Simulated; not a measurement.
Reaction (ligand exchange at a B–C bond): `FCCBS` + `BS` → `BSBS` + `CCF`

Computed with an electronic-structure code on PBE0-D4/def2-TZVP structures; ΔE is electronic, products minus reactants. CCSD(T)/CBS adds triple-zeta CCSD(T) − MP2 to the extrapolated MP2 energy (def2 sets, frozen cores). This one scheme is used for every species. DFT in def2-TZVPP. B3LYP here is the variant with VWN-RPA as its local correlation; programs differ in this. Each species was taken in one conformer, which may not be the lowest.

```json
{"level": "PBE-D4", "ΔE (kcal/mol)": "-13.0", "difference from CCSD(T)/CBS": "0.1"}
{"level": "r2SCAN-D4", "ΔE (kcal/mol)": "-13.1", "difference from CCSD(T)/CBS": "0.0"}
{"level": "PBE0-D4", "ΔE (kcal/mol)": "-13.1", "difference from CCSD(T)/CBS": "0.0"}
{"level": "B3LYP-D4", "ΔE (kcal/mol)": "-12.8", "difference from CCSD(T)/CBS": "0.3"}
{"level": "ωB97X-V", "ΔE (kcal/mol)": "-12.2", "difference from CCSD(T)/CBS": "0.9"}
{"level": "ωB97M-V", "ΔE (kcal/mol)": "-11.9", "difference from CCSD(T)/CBS": "1.2"}
{"level": "B2PLYP", "ΔE (kcal/mol)": "-13.1", "difference from CCSD(T)/CBS": "0.0"}
{"level": "PBE", "ΔE (kcal/mol)": "-13.0", "difference from CCSD(T)/CBS": "0.1"}
{"level": "r2SCAN", "ΔE (kcal/mol)": "-13.2", "difference from CCSD(T)/CBS": "-0.1"}
{"level": "PBE0", "ΔE (kcal/mol)": "-13.1", "difference from CCSD(T)/CBS": "0.0"}
{"level": "B3LYP", "ΔE (kcal/mol)": "-12.6", "difference from CCSD(T)/CBS": "0.5"}
{"level": "HF/def2-TZVPP", "ΔE (kcal/mol)": "-12.7", "difference from CCSD(T)/CBS": "0.4"}
{"level": "MP2/def2-TZVPP", "ΔE (kcal/mol)": "-13.9", "difference from CCSD(T)/CBS": "-0.8"}
{"level": "SCS-MP2/def2-TZVPP", "ΔE (kcal/mol)": "-13.4", "difference from CCSD(T)/CBS": "-0.3"}
{"level": "CCSD/def2-TZVPP", "ΔE (kcal/mol)": "-12.1", "difference from CCSD(T)/CBS": "1.0"}
{"level": "CCSD(T)/def2-TZVPP", "ΔE (kcal/mol)": "-12.4", "difference from CCSD(T)/CBS": "0.7"}
{"level": "HF/def2-QZVPP", "ΔE (kcal/mol)": "-12.8", "difference from CCSD(T)/CBS": "0.3"}
{"level": "MP2/def2-QZVPP", "ΔE (kcal/mol)": "-14.3", "difference from CCSD(T)/CBS": "-1.2"}
{"level": "SCS-MP2/def2-QZVPP", "ΔE (kcal/mol)": "-13.8", "difference from CCSD(T)/CBS": "-0.7"}
{"level": "HF/CBS(def2)", "ΔE (kcal/mol)": "-12.8", "difference from CCSD(T)/CBS": "0.3"}
{"level": "MP2/CBS(def2)", "ΔE (kcal/mol)": "-14.5", "difference from CCSD(T)/CBS": "-1.4"}
{"level": "CCSD/CBS(def2)", "ΔE (kcal/mol)": "-12.7", "difference from CCSD(T)/CBS": "0.4"}
{"level": "CCSD(T)/CBS", "ΔE (kcal/mol)": "-13.1", "difference from CCSD(T)/CBS": "0"}
```

Largest T1 diagnostic among the species: 0.015.

CCSD(T)/CBS has its own doubt, a few kJ/mol and more with outer-core shells, so smaller differences from it don't rank the levels.

Wall times of runs on species here (5 to 11 atoms): PBE-D4/def2-TZVPP single point (4 runs), 0.66 to 2.5 s each on 2 to 4 threads; B3LYP-D4/def2-TZVPP single point (4 runs), 0.75 to 4.4 s each on 2 to 4 threads; B97M-V/def2-TZVPP single point (3 runs), 1.9 to 7 s each on 2 threads; CCSD(T)/def2-QZVPP single point, 12 s on 2 threads; MP2/def2-QZVPP single point (3 runs), 10 to 23 s each on 2 to 4 threads; PBE0-D4/def2-TZVP vibrational analysis (3 runs), 8 to 89 s each on 2 threads. They ran on various AMD EPYC, Arm Neoverse and Intel Xeon processors (where recorded). Some hosts were shared with other jobs. The program was a development build.
